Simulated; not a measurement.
Someone proposes this structure and relaxes it. Ga3O2, start arrangement: linear chain, atoms in the order Ga-O-O-Ga-Ga.

```xyz
5

Ga     0.0000     0.0000    -3.6738
O      0.0000     0.0000    -1.8369
O      0.0000     0.0000     0.0000
Ga     0.0000     0.0000     1.8369
Ga     0.0000     0.0000     3.6738
```
Charge 0, spin multiplicity 2.

Where does a relaxation with PBE-D3(BJ)/def2-TZVP, unrestricted take it?

After 21 energy evaluations the energy has fallen by 178.7 kcal/mol and the atoms rearrange to a network that is planar, 5 bonds (1 Ga with 1 neighbour, 1 Ga with 2 neighbours, 1 Ga with 3 neighbours, 2 O with 2 neighbours). Against the start: Newly counted as bonds: Ga1–O3 (3.67 → 1.89 Å), O2–Ga4 (3.67 → 1.86 Å). The end point (C2v): very flat minimum (lowest mode 20 cm⁻¹; its symmetry is not resolved).

Final geometry:
```xyz
5

Ga     0.2332     0.0000    -2.0873
O     -1.2631    -0.0003    -0.9366
O      1.4377     0.0003    -0.6340
Ga    -0.0548     0.0000     0.4825
Ga    -0.3531     0.0000     3.1754
```

Another start of this set ends 32.5 kcal/mol lower at this level (a bent chain Ga–O–Ga–O–Ga; C2v). At the end point <S²> = 0.75. The run left the line of its start without a push: numerical noise or an electronic solution of lower symmetry bent it. The multiplicity was held at 2; other spin states were not compared, and one may lie lower. Bonds are judged by distance (1.2 times the sum of covalent radii, 1.32 for bridging hydrogen, 1.5 where pieces are held stiffly; atoms across a flat four-ring of two O, N, S or halogen bridges, and doubly bridged s-block atoms, are not joined).
